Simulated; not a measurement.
Problem. Th3+, configuration [Rn] 5f1. Calculated with a radial shooting solver on a logarithmic mesh with Libxc functionals: Dirac Kohn-Sham, BLYP, spin-unpolarised, spherical densities, point nucleus; open shells fill j = l - 1/2 first. Some entries of the table are withheld. Estimate them.

orbital  occ.  eigenvalue (eV)  <1/r> (bohr^-1)  <r^2> (bohr^2)
1s1/2       2        -109844.1            118.3       0.0002780
2s1/2       2              (1)              (2)        0.004112
2p1/2       2        -19615.23            29.65             (3)
2p3/2       4        -16179.41            22.22             (4)
3s1/2       2        -5114.077            10.84         0.02660
3p1/2       2        -4776.744            10.74         0.02396
3p3/2       4        -3989.777            8.775         0.03013
3d3/2       4        -3452.973            8.679         0.02267
3d5/2       6        -3291.576            8.275         0.02432
4s1/2       2        -1298.137            4.639          0.1242
4p1/2       2        -1147.423              (5)          0.1243
4p3/2       4        -944.5934              (6)          0.1525
4d3/2       4        -703.7661            3.667          0.1531
4d5/2       6        -666.2796            3.525          0.1622
4f5/2       6        -350.3366            3.248          0.1589
4f7/2       8        -340.7822            3.194          0.1636
5s1/2       2        -299.2431            2.038          0.5449
5p1/2       2        -241.9519            1.924          0.5971
5p3/2       4        -195.5094            1.676          0.7345
5d3/2       4        -112.0537              (7)          0.9558
5d5/2       6        -105.2679              (8)           1.017
6s1/2       2         -64.6084           0.8579           2.665
6p1/2       2         -48.2889           0.7600           3.335
6p3/2       4         -40.5443           0.6638           4.205
5f5/2       1         -22.6199           0.8420           3.036
5f7/2       0         -21.9917           0.8218           3.187

Solution. 
(1) 2s1/2 eigenvalue (eV): -20360.07
(2) 2s1/2 <1/r> (bohr^-1): 29.76
(3) 2p1/2 <r^2> (bohr^2): 0.002848
(4) 2p3/2 <r^2> (bohr^2): 0.004017
(5) 4p1/2 <1/r> (bohr^-1): 4.525
(6) 4p3/2 <1/r> (bohr^-1): 3.850
(7) 5d3/2 <1/r> (bohr^-1): 1.448
(8) 5d5/2 <1/r> (bohr^-1): 1.396

The calculation behind this took 0.2 s of wall time on one thread (processor not recorded).
